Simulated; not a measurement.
The flerovium ion Fl11+, 103 electrons, occupied as [Rn] 5f14 6d3 (not the ground configuration).

Method: scalar-relativistic Kohn-Sham, BLYP, spin-polarised, spherical densities, finite nucleus; open shells are filled with parallel spins first (spin-orbit coupling, left out, can overturn this in heavy ions); Fermi nuclear charge, rms radius 6.1 fm (estimated from 0.836 A^(1/3) + 0.57 fm); computed with a radial shooting solver on a logarithmic mesh with Libxc functionals.

Energy parts (eV):
part                       energy
total                 -1338823.39
kinetic                1801370.38
electron-nucleus      -3576568.16
Hartree                 455471.30
exchange-correlation    -19096.91

Orbitals (lengths in bohr, moments of r in powers of bohr):
orbital  occ.  eigenvalue (eV)       <r>
1s up       1        -202013.7  0.009468
1s down     1        -202013.7  0.009468
2s up       1        -41637.68   0.03979
2s down     1        -41637.48   0.03979
2p up       3        -30907.80   0.04059
2p down     3        -30907.60   0.04059
3s up       1        -11334.83    0.1042
3s down     1        -11334.74    0.1042
3p up       3        -8480.131    0.1145
3p down     3        -8480.039    0.1145
3d up       5        -6811.875    0.1059
3d down     5        -6811.719    0.1059
4s up       1        -3388.870    0.2221
4s down     1        -3388.684    0.2221
4p up       3        -2465.979    0.2510
4p down     3        -2465.819    0.2510
4d up       5        -1831.843    0.2594
4d down     5        -1831.653    0.2594
4f up       7        -1252.120    0.2457
4f down     7        -1251.936    0.2457
5s up       1        -1019.817    0.4367
5s down     1        -1019.401    0.4367
5p up       3        -710.7153    0.5076
5p down     3        -710.3432    0.5076
5d up       5        -477.7195    0.5704
5d down     5        -477.3377    0.5702
5f up       7        -265.2092    0.6642
5f down     7        -264.5788    0.6621
6s up       1        -327.1963    0.8701
6s down     1        -325.7636    0.8668
6p up       3        -238.0045     1.054
6p down     3        -235.5488     1.050
6d up       3        -167.9733     1.280
6d down     0        -165.0701     1.283

The highest occupied level is 6d up at -167.97 eV. The electron density at the nucleus is 4.889e+07 e/bohr^3 (large components only). Summed over all electrons, <r^2> = 30.00 bohr^2, which gives a Langevin (diamagnetic) susceptibility term of -23.8 x 10^-6 cm^3/mol. The density falls to 0.001 e/bohr^3 at r = 2.53 bohr. The spin density at the nucleus is -246.3 e/bohr^3 (1s -2.3, 2s -23.3, 3s 9.8, 4s 14.6, 5s -2.9, 6s -242.2).

Time and hardware: the calculation behind this took 0.27 s of wall time on one thread (processor not recorded).
